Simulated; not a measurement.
Total energies of `CN1C=CC(=C/C=C/c2scc[s+]2)C=C1` from the program at PBE-D4/def2-TZVP, gas phase (1 Eh = 27.2114 eV = 2625.5 kJ/mol). The reference geometry is relaxed at PBE-D4/def2-SVP.

Cartesian coordinates in Å:
```
C 2.1770 -4.6606 1.1427
N 1.3698 -3.4422 1.0132
C 1.6896 -2.4957 0.0731
C 0.9845 -1.3185 -0.0402
C -0.1217 -1.0290 0.8263
C -0.9091 0.1570 0.7685
C -0.7363 1.2145 -0.1182
C -1.5519 2.3621 -0.1431
C -1.3998 3.4386 -1.0204
S -0.1486 3.5611 -2.2414
C -0.6471 5.1124 -2.8626
C -1.7268 5.6905 -2.2779
S -2.4839 4.8093 -0.9802
C -0.4137 -2.0435 1.7959
C 0.3243 -3.2045 1.8675
H 3.0425 -4.4848 1.8137
H 1.5554 -5.4739 1.5588
H 2.5458 -4.9699 0.1477
H 2.5381 -2.7363 -0.5827
H 1.2940 -0.6121 -0.8220
H -1.7332 0.2306 1.4973
H 0.0867 1.1616 -0.8539
H -2.3815 2.4266 0.5802
H -0.0645 5.5433 -3.6891
H -2.1553 6.6632 -2.5582
H -1.2460 -1.9076 2.5011
H 0.1122 -3.9923 2.6039
```

```json
{"state": "charge 1 singlet", "geometry": "reference", "energy (Eh)": "-1314.64182"}
{"state": "charge 2 doublet", "geometry": "reference", "energy (Eh)": "-1314.28008"}
{"state": "charge 0 doublet", "geometry": "reference", "energy (Eh)": "-1314.80847"}
{"state": "charge 0 doublet", "geometry": "relaxed at PBE-D4/def2-SVP", "energy (Eh)": "-1314.80972"}
```

**Question.** Work out the vertical ionisation energy to the doublet.

**Answer.** E(charge 2 doublet) − E(charge 1 singlet) = -1314.28008 − (-1314.64182) = 0.36174 Eh = 9.84 eV. For comparison, −ε of the highest occupied level is 7.88 eV at this level, 1.96 eV less.

**Question.** Work out the vertical electron affinity, to the doublet.

**Answer.** E(charge 1 singlet) − E(charge 0 doublet) = -1314.64182 − (-1314.80847) = 0.16665 Eh = 4.53 eV.

**Question.** Give the fundamental gap IE − EA, the Mulliken electronegativity (IE + EA)/2 and the hardness (IE − EA)/2.

**Answer.** From the values in Eh: IE − EA = 0.36174 − 0.16665 = 0.19509 Eh = 5.31 eV; (IE + EA)/2 = 7.19 eV; (IE − EA)/2 = 2.65 eV. The HOMO–LUMO gap of the same run is 1.49 eV, 3.82 eV smaller than the fundamental gap.

**Question.** How much does the charge 0 doublet relax, and what is the adiabatic electron affinity?

**Answer.** Relaxation: -1314.80847 − (-1314.80972) = 0.00125 Eh = 0.03 eV. Adiabatic electron affinity: 0.16790 Eh = 4.57 eV, without zero-point energy.

Cost: 4 timed runs behind this (PBE-D4/def2-TZVP single point; inputs of 27 atoms) took 20 to 27 s of wall time each, on 4 threads of Intel Xeon at 2.7 GHz. Launch command: `dft run in.yaml --threads 4 --pin off --events-out ev --progress --plain --max-ram 9574MiB`. The hosts were shared, and the program was a development build.
